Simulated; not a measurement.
Born–Oppenheimer molecular dynamics of BFH4SSi2 (9 atoms, charge 0, multiplicity 1). It starts from a relaxed structure.

Method: RKS PBE/STO-3G.

```json
{
  "ensemble": "NVE (velocity Verlet)",
  "time step": "0.25 fs",
  "steps asked": "320",
  "starting velocities drawn for": "700 K",
  "seed": "313761"
}
```

Frames 5 fs apart, positions in Å.

Velocities at 10.0 fs (Å/ps):

```
F -2.24 -0.58 0.56
Si 1.01 2.28 1.68
Si -1.34 -2.94 0.15
B -5.06 2.81 -8.05
S 3.37 0.59 0.78
H -6.13 0.12 8.96
H 3.27 -4.90 -1.80
H 2.41 3.13 6.22
H -1.11 -18.09 -13.71
```

```xyz
9
Properties=species:S:1:pos:R:3 time_fs=10.0 energy_less_start_eV=0.487 T=163
F 0.924 2.034 -1.267
Si 0.898 0.878 -0.109
Si 0.480 -1.380 -0.324
B -0.698 0.026 0.309
S -2.406 0.124 0.630
H 2.007 1.250 0.815
H 1.447 -2.105 0.420
H -0.012 -2.190 -1.561
H -2.577 1.546 0.554
9
Properties=species:S:1:pos:R:3 time_fs=15.0 energy_less_start_eV=0.482 T=168
F 0.913 2.037 -1.270
Si 0.908 0.886 -0.102
Si 0.473 -1.391 -0.329
B -0.731 0.030 0.288
S -2.391 0.128 0.632
H 1.936 1.204 0.875
H 1.472 -2.169 0.465
H 0.053 -2.117 -1.432
H -2.582 1.436 0.512
9
Properties=species:S:1:pos:R:3 time_fs=20.0 energy_less_start_eV=0.352 T=312
F 0.905 2.050 -1.282
Si 0.918 0.885 -0.102
Si 0.475 -1.388 -0.326
B -0.748 0.015 0.298
S -2.385 0.127 0.631
H 1.864 1.122 1.006
H 1.359 -2.188 0.497
H 0.063 -2.194 -1.527
H -2.612 1.548 0.513
9
Properties=species:S:1:pos:R:3 time_fs=25.0 energy_less_start_eV=0.240 T=435
F 0.901 2.068 -1.297
Si 0.925 0.871 -0.107
Si 0.480 -1.377 -0.328
B -0.730 -0.010 0.324
S -2.394 0.132 0.629
H 1.775 1.063 1.095
H 1.216 -2.231 0.593
H 0.106 -2.200 -1.539
H -2.594 1.477 0.589
9
Properties=species:S:1:pos:R:3 time_fs=30.0 energy_less_start_eV=0.317 T=350
F 0.903 2.083 -1.306
Si 0.930 0.851 -0.116
Si 0.489 -1.363 -0.334
B -0.704 -0.032 0.360
S -2.413 0.133 0.625
H 1.702 1.069 1.088
H 1.089 -2.265 0.701
H 0.178 -2.115 -1.450
H -2.546 1.515 0.712
9
Properties=species:S:1:pos:R:3 time_fs=35.0 energy_less_start_eV=0.363 T=300
F 0.909 2.088 -1.303
Si 0.930 0.831 -0.132
Si 0.507 -1.347 -0.328
B -0.707 -0.044 0.397
S -2.431 0.134 0.621
H 1.751 1.159 1.067
H 0.976 -2.206 0.701
H 0.168 -2.169 -1.605
H -2.477 1.539 0.845
9
Properties=species:S:1:pos:R:3 time_fs=40.0 energy_less_start_eV=0.259 T=414
F 0.918 2.080 -1.290
Si 0.931 0.820 -0.147
Si 0.521 -1.339 -0.334
B -0.742 -0.047 0.426
S -2.446 0.139 0.618
H 1.840 1.258 0.929
H 1.024 -2.228 0.754
H 0.212 -2.069 -1.520
H -2.426 1.427 0.964
9
Properties=species:S:1:pos:R:3 time_fs=45.0 energy_less_start_eV=0.271 T=401
F 0.927 2.063 -1.272
Si 0.930 0.821 -0.158
Si 0.534 -1.335 -0.331
B -0.769 -0.048 0.434
S -2.461 0.140 0.616
H 1.960 1.308 0.758
H 1.144 -2.191 0.681
H 0.231 -2.062 -1.550
H -2.442 1.504 1.103
9
Properties=species:S:1:pos:R:3 time_fs=50.0 energy_less_start_eV=0.340 T=324
F 0.934 2.043 -1.261
Si 0.928 0.829 -0.161
Si 0.541 -1.332 -0.327
B -0.766 -0.050 0.424
S -2.477 0.149 0.620
H 2.094 1.266 0.672
H 1.327 -2.146 0.572
H 0.241 -2.122 -1.623
H -2.522 1.393 1.120
9
Properties=species:S:1:pos:R:3 time_fs=55.0 energy_less_start_eV=0.367 T=295
F 0.936 2.030 -1.263
Si 0.929 0.839 -0.153
Si 0.541 -1.335 -0.336
B -0.742 -0.050 0.412
S -2.493 0.150 0.624
H 2.123 1.108 0.647
H 1.524 -2.109 0.503
H 0.293 -2.080 -1.466
H -2.594 1.460 1.132
9
Properties=species:S:1:pos:R:3 time_fs=60.0 energy_less_start_eV=0.305 T=364
F 0.935 2.029 -1.280
Si 0.930 0.845 -0.137
Si 0.544 -1.337 -0.339
B -0.723 -0.042 0.412
S -2.504 0.150 0.628
H 2.119 0.923 0.725
H 1.579 -1.968 0.397
H 0.259 -2.219 -1.551
H -2.590 1.479 1.052
9
Properties=species:S:1:pos:R:3 time_fs=65.0 energy_less_start_eV=0.279 T=392
F 0.936 2.036 -1.302
Si 0.929 0.848 -0.118
Si 0.539 -1.343 -0.355
B -0.722 -0.031 0.429
S -2.503 0.148 0.631
H 2.073 0.805 0.831
H 1.677 -1.889 0.430
H 0.230 -2.248 -1.482
H -2.520 1.470 0.895
```

Of the whole run (80 fs, mean temperature of the second half 352 K): The conserved energy stayed within 0.083 meV per atom of its start (net change 0.049 meV per atom), so the integration is sound. The temperature averaged 0.50 of the 700 K drawn at the start: a run that starts near a minimum puts about half its kinetic energy into the potential. A run of 0.08 ps of so small a system gives no equilibrium averages. Limits of this set-up: minimal basis.

Time of the run: 9.4 min on 1 thread of Arm Neoverse V2, on a shared host, peak memory 0.093 GiB.
